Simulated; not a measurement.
These are the eigenvalues of the occupied orbitals of an atom or ion with whole-number occupations (hartree). Method: Dirac Kohn-Sham, LB94 model potential, spin-unpolarised, spherical densities, finite nucleus; Fermi nuclear charge, rms radius of each element as measured or else 0.836 A^(1/3) + 0.57 fm; computed with a radial shooting solver on a logarithmic mesh with Libxc functionals.

1s1/2: -3517.586
2s1/2: -707.0213
2p1/2: -683.9200
2p3/2: -592.8934
3s1/2: -235.3596
3p1/2: -224.9597
3p3/2: -203.9616
3d3/2: -187.1273
3d5/2: -182.6390
4s1/2: -109.7173
4p1/2: -105.1810
4p3/2: -98.36082
4d3/2: -91.21461

Which element is it, and in what charge state? The configuration may be excited. Open shells, if any, fill j = l - 1/2 first.

Answer. Z = 84, polonium, charge +47: Po47+ in [Kr] 4d1. The list shows which subshells hold electrons but not how many an open one holds; the 1s level, -3517.6 hartree, gives Z - s = 83.9 by -(Z - s)^2/2, which with screening and relativity narrows Z to a few neighbours, and the depths of the outer levels then fix element, charge and occupations together.

Cost: the calculation behind this took 0.08 s (wall time) on one thread (processor not recorded).
